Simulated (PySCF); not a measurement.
**Structure elucidation problem**

The spectra below were simulated for a compound C6H5FO.

¹H NMR (600 MHz, computed): δ 7.46 (m, 1H), 6.87 (d, 1H), 6.76 (m, 1H), 6.37 (m, 1H), 4.23 (br s, 1H).

¹³C{¹H} NMR (computed): δ 174.2 (C), 166.5 (C), 138.4 (CH), 115.5 (CH), 111.9 (CH), 105.4 (CH).

Theoretical values (PySCF): σ from GIAO-B97-2/pcSseg-2, PBE0-D3(BJ)/def2-TZVP structure. One computed conformer, no solvent, relativity neglected.

Chemical shifts δ = σref − σ; ¹H (σref 31.64), ¹³C (σref 185.38) vs TMS, all at this level.

Q: Which candidate is it?
A. Oc1ccc(F)cc1
B. Oc1ccccc1F
C. Oc1cccc(F)c1

A: C. 

The formula gives 4 degrees of unsaturation (1 ring in the answer). 6 carbon signals for 6 carbons: no two carbons are equivalent. Carbon types of the structure: 2 × C, 4 × CH, leaving 1 H on heteroatoms. δC 174.2: aromatic carbon bearing fluorine; σ withdrawal by the attached heteroatom moves it downfield of the ring CH carbons. δC 166.5: aromatic carbon bearing oxygen; an ipso carbon deshielded by its heteroatom. δC 138.4, 115.5, 111.9, 105.4: aromatic CH. δH 7.46, 6.87, 6.76, 6.37: hydrogen on an aromatic CH. δH 4.23: hydrogen on a phenol-type oxygen; exchangeable, gas-phase position.

The others: Oc1ccccc1F has carbons computed at 159.9, 153.1, 131.4, 125.4, 122.6, 121.0; Oc1ccc(F)cc1 would give 4 carbon signals, not 6.

OH/NH shifts are gas-phase values; hydrogen bonding in solution moves them, usually downfield. Splittings by ¹⁹F in the carbon and heteronuclear signals aren't shown, as no couplings were computed. Shifts are as computed. Against solution values, carbons near 30 ppm lie about +3 ppm off and those near 130 ppm about +7 ppm. Of 1211 compounds with measured shifts, 218 miss one by over three times the rms of a fit or turn the order of signals round; such compounds aren't used in these exercises. No couplings were computed; multiplicities are counted from neighbouring protons, with m where these are inequivalent, close in shift, in a saturated or five-membered ring or joined by F or P, and br s for small geminal =CH2 splittings.

Run times: 3 timed runs behind this (B97-2/pcSseg-2 NMR shielding; inputs of 13 atoms) needed 48 to 61 s of wall time each, on one thread of various Arm Neoverse and Intel Xeon processors. The hosts were shared with other jobs, which can slow a run.
